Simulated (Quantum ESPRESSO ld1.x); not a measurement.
Results of a calculation; reference values are marked as such.
Trend from K4+ to Fr4+: ionisation energy by Delta-SCF between NIST ground configurations, and size. Code: ld1.x of Quantum ESPRESSO 7.5. Model: scalar-relativistic Kohn-Sham, revPBE, spin-unpolarised, spherical densities, point nucleus.

\begin{tabular}{lrrrrrrr}
species & configuration & IE (eV) & NIST (eV) & kind & -e(HOMO) (eV) & outermost & <r> outermost (bohr) \\ \hline
K4+ & [Ne] 3s2 3p3 & 80.158 & 82.7 & semi-emp. & 71.428 (3p) & 3p & 1.24 \\
Rb4+ & [Ar] 3d10 4s2 4p3 & 67.647 & 68.4 & theory & 60.490 (4p) & 4p & 1.52 \\
Cs4+ & [Kr] 4d10 5s2 5p3 & 56.699 & 56 & theory & 50.845 (5p) & 5p & 1.85 \\
Fr4+ & [Hg] 6p3 & 52.669 & 50 & theory & 47.268 (6p) & 6p & 2.01 \\
\end{tabular}

Reference values: NIST Atomic Spectra Database (exp. = measured, semi-emp. = semi-empirical, theory = theoretical value adopted there). Spin polarisation and multiplet splitting are left out, so open shells lie too high by an amount that depends on their filling. Spin-orbit splitting is averaged out at the scalar-relativistic level.

Beside tabulated values, note that spin-unpolarised runs miss the spin-polarisation part of the exchange energy of open shells, and scalar-relativistic runs lack spin-orbit coupling.

Timing: 8 timed runs behind this took 0.64 to 0.83 s of wall time each (median 0.72 s), on one thread (processor not recorded).
